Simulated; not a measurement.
Input:

Input:
```yaml
crystal:
  periodic: [false, false, false]
  atoms:
    - {symbol: Ca, position_ang: [-0.00000000, -0.00000000, -1.07099997]}
    - {symbol: Cl, position_ang: [0.00000000, 0.00000000, 1.25999996]}
basis:
  gaussian:
    orbitals: def2-TZVPD
hamiltonian:
  xc: {name: PBE0}
magnetization: {spin_polarized: true, initial_magnetization: 1}
```

Question: Which total energy does the run end on?

Answer: -1137.53202 Eh (PBE0/def2-TZVPD). The basis has 82 functions.
